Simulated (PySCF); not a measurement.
Ionising AtO

r²SCAN; At def2-SVP with ECP60, O def2-SVP; scalar-relativistic core potentials (PySCF 2.14). Neutral (UKS): doublet (π ↑), Re = 2.044 Å, ωe = 591 cm⁻¹, De = 2.12 eV, HOMO -5.82 eV, LUMO -4.80 eV.

AtO⁺ (UKS): triplet (π ↑↑), Re = 1.957 Å, ωe = 718 cm⁻¹. The energies at the minima are -337.62107 hartree for AtO and -337.28249 for AtO⁺.

(1) Work out the adiabatic ionisation energy, without and with harmonic zero-point energies (1 hartree = 27.2114 eV, 1 eV = 8065.5 cm⁻¹), and the change of the bond length.

Spin–orbit coupling is left out, which matters for elements this heavy, above all for dissociation energies. States were picked by a PBE0 search and need not be the measured ground states.

Results:

(1) At r²SCAN: 0.33858 hartree = 9.213 eV between the minima; the zero-point term (718.0 − 591.0)/2 cm⁻¹ = +0.008 eV makes it 9.221 eV. Re changes by -8.7 pm against the neutral. The electron leaves a π orbital, and the shorter bond of the ion fits an antibonding orbital, or a change in how ionic the bond is.
